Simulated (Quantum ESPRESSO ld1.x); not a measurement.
The vanadium ion V7+, configuration [Ne] 3s2 3p4. Calculated with ld1.x of Quantum ESPRESSO 7.5: non-relativistic Kohn-Sham, LDA (Slater exchange, Perdew-Zunger correlation), spin-polarised, spherical densities, point nucleus; open shells are filled with parallel spins first.

Normalised radial functions P(r) = r R(r), r in bohr:

r,2s down,2p up,3p up
0.003443,0.2032,0.0042,0.0018
0.004856,0.2773,0.0083,0.0035
0.00685,0.3732,0.0162,0.0068
0.009663,0.4920,0.0311,0.0130
0.01363,0.6298,0.0592,0.0247
0.01923,0.7714,0.1106,0.0462
0.02712,0.8830,0.2015,0.0840
0.03825,0.9041,0.3545,0.1474
0.05396,0.7490,0.5943,0.2456
0.07612,0.3329,0.9332,0.3806
0.1074,-0.3598,1.3405,0.5307
0.1515,-1.1801,1.7080,0.6298
0.2136,-1.7850,1.8542,0.5622
0.3013,-1.8198,1.6272,0.2163
0.4251,-1.2689,1.0756,-0.3859
0.5996,-0.5634,0.4861,-0.9749
0.8458,-0.1400,0.1310,-1.1536
1.184,-0.0170,0.0183,-0.8215
1.669,-0.0007,0.0009,-0.3277
2.355,0.0000,0.0000,-0.0620

2s down: eigenvalue -734.07 eV, 1 radial node at r = 0.0911 bohr, <r> = 0.311 bohr, 90 % of the charge inside 0.482 bohr. 2p up: eigenvalue -643.78 eV, 0 radial nodes, <r> = 0.274 bohr, 90 % of the charge inside 0.450 bohr. 3p up: eigenvalue -165.67 eV, 1 radial node at r = 0.345 bohr, <r> = 0.892 bohr, 90 % of the charge inside 1.34 bohr.

The calculation behind this took 1.2 s on one thread (processor not recorded).
